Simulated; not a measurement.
C2H4ClI, closed shell: a nudged elastic band.

The input file, in.yaml:

```yaml
crystal:
  periodic: [false, false, false]
  atoms:
    - {symbol: I, position_ang: [-2.349818, -0.496879, 0.167561]}
    - {symbol: C, position_ang: [-0.333078, -0.216085, -0.540648]}
    - {symbol: Cl, position_ang: [0.347780, -1.737418, -1.131648]}
    - {symbol: H, position_ang: [-0.448165, 0.431518, -1.404993]}
    - {symbol: C, position_ang: [0.531254, 0.389515, 0.530467]}
    - {symbol: H, position_ang: [0.114883, 1.346287, 0.850068]}
    - {symbol: H, position_ang: [1.536668, 0.553624, 0.133950]}
    - {symbol: H, position_ang: [0.600476, -0.270563, 1.395242]}
basis:
  gaussian: {orbitals: 6-31G}
hamiltonian: {xc: {name: revPBE}, dispersion: d4}
neb:
  images: 7
  climbing: true
  max_iterations: 25
  initial_path: linear
  final_atoms:
    - {symbol: I, position_ang: [-2.384999, -1.111411, 1.887923]}
    - {symbol: C, position_ang: [0.331731, 0.128428, -1.000908]}
    - {symbol: Cl, position_ang: [0.511918, -1.490097, -1.542577]}
    - {symbol: H, position_ang: [-0.261024, 0.738057, -1.671430]}
    - {symbol: C, position_ang: [0.855679, 0.583111, 0.125607]}
    - {symbol: H, position_ang: [0.701237, 1.618209, 0.404920]}
    - {symbol: H, position_ang: [1.451605, -0.043605, 0.777346]}
    - {symbol: H, position_ang: [-1.206148, -0.422693, 1.019120]}
```

Run by:

```bash
dft run in.yaml --threads 4 --pin off --events-out ev --progress --plain --max-ram 9574MiB
```

What the program printed:

```
Functional definition: revPBE
  name "revPBE"
  cite "Zhang & Yang, Phys. Rev. Lett. 80, 890 (1998) doi:10.1103/PhysRevLett.80.890"
  cite "Perdew, Burke & Ernzerhof, Phys. Rev. Lett. 77, 3865 (1996) doi:10.1103/PhysRevLett.77.3865"
  parameter kappa = 1.245
  parameter beta = 0.06672455060314922
  exchange = pbe_x(kappa = kappa, mu = beta*pi^2/3)
  correlation = pbe_c(beta = beta)
Error: . the basis set 6-31G has no functions for I
```

Hardware: 4 CPU threads of a Oxide Virtual Turin-like, shared host. Wall time about 0.1 s.


The program refused the input.